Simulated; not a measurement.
Computed with an electronic-structure code on PBE0-D4/def2-TZVP structures; ΔE is electronic, products minus reactants. CBS: MP2 limit from def2 TZ/QZ plus the TZ coupled-cluster correction, frozen cores. This one scheme is used for every species. Each species was taken in one conformer, which may not be the lowest.

Reaction (formal exchange of groups at the Si–O bond): `B[SiH2]OCC` + `C=O` → `B[SiH2]C=O` + ethanol

```csv
species,CCSD(T)/CBS(def2) energy (Eh)
`B[SiH2]OCC`,-470.55751
`C=O`,-114.39408
`B[SiH2]C=O`,-430.02973
`CCO`,-154.88256
```

(1) Work out ΔE.

Largest T1 diagnostic among the species: 0.016.

Results:

(1) ΔE = (-430.02973) + (-154.88256) − (-470.55751) − (-114.39408) = 0.03930 Eh = +103.2 kJ/mol.

Leaving LDA and LC-ωPBE aside and taking each functional with its dispersion term where it has one, the values, not all of them listed here, spread over 30.3 kJ/mol, from PBE-D4 to BHLYP-D4. LDA lies +3.2 kJ/mol from PBE without D4. The D4 term adds +3.9 kJ/mol with B3LYP and +2.4 kJ/mol with PBE0; it sums over pairs of atoms, weighted by their polarisabilities, and B3LYP, whose exchange is more repulsive, gets the larger term.

B3LYP here is the variant with VWN-RPA as its local correlation; programs differ in this.

Wall-clock times of runs on species here (4 to 14 atoms): PBE0-D4/def2-TZVP relaxation (4 runs), 4.1 to 95 s each; PBE0-D4/def2-TZVP vibrational analysis (4 runs), 4 s to 3.8 min each. They ran on 2 to 4 threads of Arm Neoverse V1 (where recorded). Some hosts were shared with other jobs. The program was a development build.
